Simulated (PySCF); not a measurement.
PySCF input (TPSS/def2-TZVPD):

```python
from pyscf import gto, scf, dft

mol = gto.M(
    atom='''
    Al    0.00000000    0.00000000    0.00000000
    O     0.00000000    0.00000000    1.64976943
    O    -0.00000000   -0.00000000   -1.64976943
    ''',
    basis='def2-tzvpd',
    charge=0,
    spin=1,
    symmetry='D2h',
    verbose=4,
)

mf = dft.UKS(mol, xc='tpss').density_fit(auxbasis='def2-universal-jkfit')
mf.grids.level = 3
mf.conv_tol = 1e-9
mf.max_cycle = 100
mf.max_memory = 1500
mf.kernel()
if not mf.converged:
    mf = mf.newton()
    mf.kernel(mf.make_rdm1())
mf.analyze()
```

Output:

```
PySCF version 2.14.0

[INPUT] verbose = 4
[INPUT] num. atoms = 3
[INPUT] num. electrons = 29
[INPUT] charge = 0
[INPUT] spin (= nelec alpha-beta = 2S) = 1
[INPUT] symmetry D2h subgroup None
[INPUT] Mole.unit = angstrom
[INPUT] Symbol           X                Y                Z      unit          X                Y                Z       unit  Magmom
[INPUT]  1 Al     0.000000000000   0.000000000000   0.000000000000 AA    0.000000000000   0.000000000000   0.000000000000 Bohr   0.0
[INPUT]  2 O      0.000000000000   0.000000000000   1.649769430000 AA    0.000000000000   0.000000000000   3.117612391380 Bohr   0.0
[INPUT]  3 O      0.000000000000   0.000000000000  -1.649769430000 AA    0.000000000000   0.000000000000  -3.117612391380 Bohr   0.0

nuclear repulsion = 76.9819880956335
point group symmetry = Dooh, use subgroup D2h
symmetry origin: [0. 0. 0.]
symmetry axis x: [1. 0. 0.]
symmetry axis y: [0. 1. 0.]
symmetry axis z: [0. 0. 1.]
num. orbitals of irrep Ag = 30
num. orbitals of irrep B1g = 7
num. orbitals of irrep B2g = 12
num. orbitals of irrep B3g = 12
num. orbitals of irrep Au = 5
num. orbitals of irrep B1u = 25
num. orbitals of irrep B2u = 16
num. orbitals of irrep B3u = 16
number of shells = 43
number of NR pGTOs = 179
number of NR cGTOs = 123
basis = def2-tzvpd
ecp = {}

******** <class 'pyscf.df.df_jk.DFSymAdaptedUKS'> ********
method = DFSymAdaptedUKS
initial guess = minao
damping factor = 0
level_shift factor = 0
DIIS = <class 'pyscf.scf.diis.CDIIS'>
diis_start_cycle = 1
diis_space = 8
diis_damp = 0
SCF conv_tol = 1e-09
SCF conv_tol_grad = None
SCF max_cycles = 100
direct_scf = False
number electrons alpha = 15  beta = 14
XC library pyscf.dft.libxc version 7.1.2
    S. Lehtola, C. Steigemann, M. J. T. Oliveira, and M. A. L. Marques,  SoftwareX 7, 1–5 (2018)
XC functionals = tpss
    J. Tao, J. P. Perdew, V. N. Staroverov, and G. E. Scuseria,  Phys. Rev. Lett. 91, 146401 (2003)
    J. P. Perdew, J. Tao, V. N. Staroverov, and G. E. Scuseria,  J. Chem. Phys. 120, 6898 (2004)
    J. Tao, J. P. Perdew, V. N. Staroverov, and G. E. Scuseria,  Phys. Rev. Lett. 91, 146401 (2003)
    J. P. Perdew, J. Tao, V. N. Staroverov, and G. E. Scuseria,  J. Chem. Phys. 120, 6898 (2004)
radial grids:
    Treutler-Ahlrichs [JCP 102, 346 (1995); DOI:10.1063/1.469408] (M4) radial grids

becke partition: Becke, JCP 88, 2547 (1988); DOI:10.1063/1.454033
pruning grids: <function nwchem_prune>
[...]
beta  HOMO (B2u) = -0.275392326643367  LUMO (B3g) = -0.254989476889888
  HOMO = -0.275392326643  LUMO = -0.25498947689  gap/eV = 0.55519
Extra cycle  E= -392.942493464152  delta_E= 1.93e-12  |g|= 2.78e-06  |ddm|= 2.61e-06
converged SCF energy = -392.942493464152  <S^2> = 0.76784438  2S+1 = 2.0177655
**** SCF Summaries ****
Total Energy =                        -392.942493464151994
Nuclear Repulsion Energy =              76.981988095633454
One-electron Energy =                 -697.916239073025508
Two-electron Energy =                  227.991757513240088
Two-electron Coulomb Energy =          263.842608887294375
DFT Exchange-Correlation Energy =      -35.850851374054287
HOMO-LUMO gap [eV] =                     0.555189820549994
Wave-function symmetry = B3g
alpha occupancy for each irrep:     Ag  B1g  B2g  B3g   Au  B1u  B2u  B3u
                                     5    0    1    1    0    4    2    2
beta  occupancy for each irrep:     Ag  B1g  B2g  B3g   Au  B1u  B2u  B3u
                                     5    0    1    0    0    4    2    2
**** MO energy ****
alpha MO #1 (Ag #1), energy= -55.653242654961 occ= 1
alpha MO #2 (B1u #1), energy= -18.9132219402952 occ= 1
alpha MO #3 (Ag #2), energy= -18.9132108281726 occ= 1
alpha MO #4 (Ag #3), energy= -4.02522203795127 occ= 1
alpha MO #5 (B2u #1), energy= -2.59750981693192 occ= 1
alpha MO #6 (B3u #1), energy= -2.59671144926144 occ= 1
alpha MO #7 (B1u #2), energy= -2.58704931511048 occ= 1
alpha MO #8 (Ag #4), energy= -0.888593103303947 occ= 1
alpha MO #9 (B1u #3), energy= -0.87764710981822 occ= 1
alpha MO #10 (Ag #5), energy= -0.363486286341661 occ= 1
alpha MO #11 (B2u #2), energy= -0.335935518539184 occ= 1
alpha MO #12 (B3g #1), energy= -0.324811764694198 occ= 1
alpha MO #13 (B1u #4), energy= -0.320111803160664 occ= 1
alpha MO #14 (B3u #2), energy= -0.302009100207653 occ= 1
alpha MO #15 (B2g #1), energy= -0.287613382803524 occ= 1
alpha MO #16 (Ag #6), energy= -0.122880371255143 occ= 0
alpha MO #17 (B2u #3), energy= -0.0392095827637391 occ= 0
alpha MO #18 (B3u #3), energy= -0.0291023946810416 occ= 0
alpha MO #19 (Ag #7), energy= 0.0315488162699849 occ= 0
alpha MO #20 (B1u #5), energy= 0.034455645382927 occ= 0
alpha MO #21 (B1g #1), energy= 0.0559409219149317 occ= 0
alpha MO #22 (Ag #8), energy= 0.0560269407326526 occ= 0
alpha MO #23 (Ag #9), energy= 0.0748638218755297 occ= 0
alpha MO #24 (B3g #2), energy= 0.0811786162923365 occ= 0
alpha MO #25 (B2g #2), energy= 0.0838377046423395 occ= 0
alpha MO #26 (B2u #4), energy= 0.0914797536209648 occ= 0
alpha MO #27 (B3u #4), energy= 0.0932686048788116 occ= 0
alpha MO #28 (B1u #6), energy= 0.143100628137113 occ= 0
alpha MO #29 (Ag #10), energy= 0.198050702900092 occ= 0
alpha MO #30 (B3g #3), energy= 0.204152793510795 occ= 0
alpha MO #31 (B2g #3), energy= 0.205343165571488 occ= 0
alpha MO #32 (B1g #2), energy= 0.216489890693371 occ= 0
alpha MO #33 (Ag #11), energy= 0.216540878402805 occ= 0
alpha MO #34 (B2u #5), energy= 0.241080674402931 occ= 0
alpha MO #35 (Ag #12), energy= 0.24202856146713 occ= 0
alpha MO #36 (B3u #5), energy= 0.244184990937901 occ= 0
alpha MO #37 (B1u #7), energy= 0.259175990890398 occ= 0
alpha MO #38 (Ag #13), energy= 0.275051314339839 occ= 0
alpha MO #39 (B3g #4), energy= 0.291599398462591 occ= 0
alpha MO #40 (B2g #4), energy= 0.301822315254225 occ= 0
alpha MO #41 (Au #1), energy= 0.343051960695434 occ= 0
alpha MO #42 (B1u #8), energy= 0.343131219748976 occ= 0
alpha MO #43 (B1u #9), energy= 0.442747522933196 occ= 0
alpha MO #44 (Ag #14), energy= 0.475763420426759 occ= 0
alpha MO #45 (B1g #3), energy= 0.475885027145146 occ= 0
alpha MO #46 (B3g #5), energy= 0.488642292674464 occ= 0
alpha MO #47 (B2g #5), energy= 0.494628089580747 occ= 0
alpha MO #48 (B2u #6), energy= 0.506035837012202 occ= 0
alpha MO #49 (B3u #6), energy= 0.515886088925772 occ= 0
alpha MO #50 (Ag #15), energy= 0.531298520215849 occ= 0
alpha MO #51 (B1u #10), energy= 0.536873855380804 occ= 0
alpha MO #52 (Ag #16), energy= 0.662398890174984 occ= 0
alpha MO #53 (B2u #7), energy= 0.676861028350496 occ= 0
alpha MO #54 (B3u #7), energy= 0.685670051385113 occ= 0
alpha MO #55 (B2u #8), energy= 0.710392281643021 occ= 0
alpha MO #56 (B3u #8), energy= 0.710397679623086 occ= 0
alpha MO #57 (B1g #4), energy= 0.757793396327465 occ= 0
alpha MO #58 (Ag #17), energy= 0.757855137249059 occ= 0
alpha MO #59 (B3g #6), energy= 0.76435868408259 occ= 0
alpha MO #60 (B2g #6), energy= 0.774402218520328 occ= 0
alpha MO #61 (B1u #11), energy= 0.816062050060303 occ= 0
alpha MO #62 (Ag #18), energy= 0.871098572060347 occ= 0
alpha MO #63 (Au #2), energy= 0.873630225019421 occ= 0
alpha MO #64 (B1u #12), energy= 0.873783550921132 occ= 0
alpha MO #65 (B1u #13), energy= 0.917772096106972 occ= 0
alpha MO #66 (B2u #9), energy= 0.990561890032041 occ= 0
alpha MO #67 (B3u #9), energy= 1.00260969269106 occ= 0
alpha MO #68 (Ag #19), energy= 1.0081381223253 occ= 0
alpha MO #69 (B3g #7), energy= 1.00924054115825 occ= 0
alpha MO #70 (B2g #7), energy= 1.02000444719197 occ= 0
alpha MO #71 (Ag #20), energy= 1.1112704195637 occ= 0
alpha MO #72 (B1u #14), energy= 1.44623204115413 occ= 0
alpha MO #73 (B1g #5), energy= 1.68225895297448 occ= 0
alpha MO #74 (Ag #21), energy= 1.68238385792871 occ= 0
alpha MO #75 (Au #3), energy= 1.68887756031838 occ= 0
alpha MO #76 (B1u #15), energy= 1.68891682503298 occ= 0
alpha MO #77 (B3g #8), energy= 1.8675359515432 occ= 0
alpha MO #78 (B2u #10), energy= 1.87834138101469 occ= 0
alpha MO #79 (B2g #8), energy= 1.88920923413735 occ= 0
alpha MO #80 (B3u #10), energy= 1.89151223888668 occ= 0
alpha MO #81 (B1u #16), energy= 2.02009277149482 occ= 0
alpha MO #82 (B2u #11), energy= 2.23938284325652 occ= 0
alpha MO #83 (B3u #11), energy= 2.25389172842871 occ= 0
alpha MO #84 (Ag #22), energy= 2.26452740445482 occ= 0
alpha MO #85 (B1u #17), energy= 2.70934203346352 occ= 0
alpha MO #86 (B2u #12), energy= 2.82420396048618 occ= 0
alpha MO #87 (B3u #12), energy= 2.85339217012686 occ= 0
alpha MO #88 (B3g #9), energy= 2.88037922419045 occ= 0
alpha MO #89 (B2g #9), energy= 2.91015961455383 occ= 0
alpha MO #90 (Ag #23), energy= 3.05474716801304 occ= 0
alpha MO #91 (B1u #18), energy= 3.06909060880393 occ= 0
alpha MO #92 (Ag #24), energy= 3.54850054974565 occ= 0
alpha MO #93 (B1u #19), energy= 3.7641590295227 occ= 0
alpha MO #94 (B3g #10), energy= 5.10104851417386 occ= 0
alpha MO #95 (B2g #10), energy= 5.10114135531371 occ= 0
alpha MO #96 (Ag #25), energy= 5.10259672004182 occ= 0
alpha MO #97 (B1g #6), energy= 5.10359477536922 occ= 0
alpha MO #98 (B2u #13), energy= 5.10920912081869 occ= 0
alpha MO #99 (B3u #13), energy= 5.10932241679288 occ= 0
alpha MO #100 (B1u #20), energy= 5.18789474215332 occ= 0
alpha MO #101 (Au #4), energy= 5.1899148351625 occ= 0
alpha MO #102 (B2u #14), energy= 5.20807482034819 occ= 0
[...]
```

It need not be the lowest isomer of its formula.
